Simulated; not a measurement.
Species: Cm63+. Configuration: [Ar] 3d10 4s2 4p3.

All-electron calculation, scalar-relativistic Kohn-Sham, BLYP, spin-polarised, spherical densities, finite nucleus; open shells are filled with parallel spins first (spin-orbit coupling, left out, can overturn this in heavy ions); Fermi nuclear charge, rms radius 5.8153 fm. Program: a radial shooting solver on a logarithmic mesh with Libxc functionals.

Energy parts (Ry):
part                        energy
total                  -55579.0543
kinetic                 67746.4411
electron-nucleus      -131525.4377
Hartree                  8911.7140
exchange-correlation     -711.7716

Orbitals (lengths in bohr, moments of r in powers of bohr; r(90%) holds 90 % of the orbital's charge):
| orbital | occ. | eigenvalue (Ry) | r(90%) | <r^2> |
|---|---|---|---|---|
| 1s up | 1 | -9747.657 | 0.0238 | 0.0002317 |
| 1s down | 1 | -9747.298 | 0.0238 | 0.0002317 |
| 2s up | 1 | -2082.642 | 0.0839 | 0.003430 |
| 2s down | 1 | -2082.444 | 0.0839 | 0.003429 |
| 2p up | 3 | -1756.376 | 0.0827 | 0.003133 |
| 2p down | 3 | -1756.084 | 0.0827 | 0.003133 |
| 3s up | 1 | -731.2789 | 0.200 | 0.02135 |
| 3s down | 1 | -730.9671 | 0.200 | 0.02133 |
| 3p up | 3 | -640.4738 | 0.210 | 0.02298 |
| 3p down | 3 | -640.1225 | 0.210 | 0.02295 |
| 3d up | 5 | -569.8140 | 0.196 | 0.01892 |
| 3d down | 5 | -569.4906 | 0.196 | 0.01890 |
| 4s up | 1 | -357.3524 | 0.382 | 0.08227 |
| 4s down | 1 | -355.8274 | 0.382 | 0.08223 |
| 4p up | 3 | -323.3609 | 0.404 | 0.09099 |
| 4p down | 0 | -321.8202 | 0.404 | 0.09109 |

The highest occupied level is 4p up at -4399.5 eV. The density falls to 0.001 e/bohr^3 at r = 0.73 bohr. Spin moment in Bohr magnetons: 3. The spin density at the nucleus is -280.0 e/bohr^3 (1s -217.9, 2s 69.2, 3s 32.4, 4s -163.7).

Time and hardware: the calculation behind this took 0.19 s of wall time on one thread (processor not recorded).
